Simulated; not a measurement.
All-electron atom: Ag+ in [Kr] 4d10. Calculated with a radial shooting solver on a logarithmic mesh with Libxc functionals: Dirac Kohn-Sham, HCTH/407, spin-unpolarised, spherical densities, finite nucleus; Fermi nuclear charge, rms radius 4.5454 fm.

Radial electron density D(r) = 4 pi r^2 rho(r):

```
   r/bohr * D(r) (the largest magnitude, 75.4, reaches the edge; | marks zero)
 0.002597 |    *
    0.003 |     *
 0.003492 |       *
 0.004033 |        *
 0.004695 |           *
 0.005422 |             *
 0.006313 |                 *
  0.00729 |                    *
 0.008487 |                        *
 0.009802 |                            *
  0.01141 |                                *
  0.01318 |                                    *
  0.01534 |                                        *
  0.01772 |                                          *
  0.02063 |                                           *
  0.02382 |                                           *
  0.02751 |                                          *
  0.03203 |                                        *
  0.03699 |                                      *
  0.04306 |                                     *
  0.04973 |                                      *
  0.05789 |                                         *
  0.06686 |                                              *
  0.07783 |                                                   *
  0.08989 |                                                      *
   0.1046 |                                                      *
   0.1208 |                                                  *
   0.1407 |                                            *
   0.1625 |                                      *
   0.1891 |                                    *
   0.2184 |                                      *
   0.2543 |                                          *
   0.2937 |                                            *
   0.3419 |                                        *
   0.3949 |                                *
   0.4597 |                      *
   0.5309 |              *
   0.6131 |           *
   0.7138 |            *
   0.8243 |             *
   0.9596 |             *
    1.108 |           *
     1.29 |        *
     1.49 |     *
    1.735 |   *
    2.003 | *
    2.332 |*
    2.693 |*
    3.135 *
    3.621 *
    4.216 *
    4.868 *
    5.668 *
    6.546 *
```

D(r) has 4 maxima, at r = 0.0220, 0.0966, 0.289, 0.879 bohr, and minima at 0.0434, 0.188, 0.643 bohr, inside which lie 2.04, 11.15, 28.98 electrons.

Timing: the run behind this took 0.13 s of wall time on one thread (processor not recorded).
